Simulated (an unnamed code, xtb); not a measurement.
## Relative energy of two structures of C2H6Sn2

Structure I: a singlet given by its coordinates. Structure II: a singlet given by its coordinates. Both are isolated molecules in the gas phase, relaxed with B3LYP-D3(BJ)/def2-SVP.

I (Å):

```yaml
atoms:
  - { symbol: C, position_ang: [0.6225, -1.7018, -1.3931] }
  - { symbol: C, position_ang: [1.9415, -0.9332, -1.2974] }
  - { symbol: Sn, position_ang: [2.4774, 0.2535, 0.5706] }
  - { symbol: Sn, position_ang: [0.0052, -0.5609, 1.7303] }
  - { symbol: H, position_ang: [0.5136, -2.2391, -2.3539] }
  - { symbol: H, position_ang: [-0.2469, -1.0262, -1.3126] }
  - { symbol: H, position_ang: [0.5374, -2.4682, -0.6022] }
  - { symbol: H, position_ang: [2.8012, -1.6087, -1.4466] }
  - { symbol: H, position_ang: [2.0116, -0.1773, -2.1005] }
  - { symbol: H, position_ang: [1.6840, -1.4503, 1.7570] }
```

Close contacts (Å): C1–C2 1.53, C2–Sn3 2.28, Sn3–Sn4 2.85, C1–H5 1.11, C1–H6 1.10, C1–H7 1.10, C2–H8 1.10, C2–H9 1.11, Sn3–H10 2.22, Sn4–H10 1.90.

II (Å):

```xyz
10

C     0.1910   -1.3770   -1.9129
C     1.1018   -0.6227   -0.9493
Sn    2.0108   -1.9495    0.5896
Sn    3.5583   -2.4358    2.6760
H     0.7339   -2.1592   -2.4680
H    -0.2446   -0.6916   -2.6607
H    -0.6502   -1.8634   -1.3923
H     1.9483   -0.1464   -1.4671
H     0.5596    0.1545   -0.3896
H     3.2058   -0.7675    1.6396
```

Close contacts (Å): C1–C2 1.53, C2–Sn3 2.23, Sn3–Sn4 2.64, C1–H5 1.10, C1–H6 1.10, C1–H7 1.10, C2–H8 1.10, C2–H9 1.10, Sn3–H10 1.98, Sn4–H10 2.00.

Estimate which is lower in electronic energy at CCSD(T)/def2-SVP + ΔMP2/def2-TZVPP, and by roughly how much.

The CCSD(T)/def2-SVP + ΔMP2/def2-TZVPP calculation puts structure II lower, by 21.6 kJ/mol.

Level by level:

```
                             level               geometry  E(II) − E(I) (kJ/mol)  departure from the last row (kJ/mol)  job, with rough time for the two
             B3LYP-D3(BJ)/def2-SVP  B3LYP-D3(BJ)/def2-SVP                    +4.3                                 +25.9             optimisation, 2.6 min
                       HF/def2-SVP  B3LYP-D3(BJ)/def2-SVP                   +25.0                                 +46.6           part of the CCSD(T) run
                      MP2/def2-SVP  B3LYP-D3(BJ)/def2-SVP                   −26.2                                  −4.6           part of the CCSD(T) run
                  CCSD(T)/def2-SVP  B3LYP-D3(BJ)/def2-SVP                   −17.6                                  +4.0                      single point
CCSD(T)/def2-SVP + ΔMP2/def2-TZVPP  B3LYP-D3(BJ)/def2-SVP                   −21.6                                                      single point, 94 s
```

B3LYP-D3(BJ)/def2-SVP, HF/def2-SVP put the two in the other order. The largest departure from CCSD(T)/def2-SVP + ΔMP2/def2-TZVPP is that of HF/def2-SVP, 46.6 kJ/mol. Levels run at GFN2-xTB geometries aren't shown. The last row adds to CCSD(T) the change of the MP2 difference between the two basis sets, here −4.0 kJ/mol.

With harmonic frequencies from B3LYP-D3(BJ)/def2-SVP (ideal gas, rigid rotor, one conformer each, 298.15 K, 1 atm): on the last row, ΔE + ΔZPE = −21.8 kJ/mol. A mode under 50 cm⁻¹ makes harmonic enthalpies and free energies unreliable, so none is given.

The correlated steps freeze 10 core orbitals; the filled d shell of Sn is correlated, in a basis made for valence electrons. Atoms past krypton carry core potentials in the def2 sets and no spin–orbit term is included. Codes used: unnamed code; the last row on 2 threads of Intel(R) Xeon(R) Processor @ 2.70GHz on a shared host.

Time and hardware: 14 timed runs behind this (inputs of 10 atoms), on 2 threads of Intel Xeon at 2.7 GHz. The machines were shared, and the unnamed code was a development build.
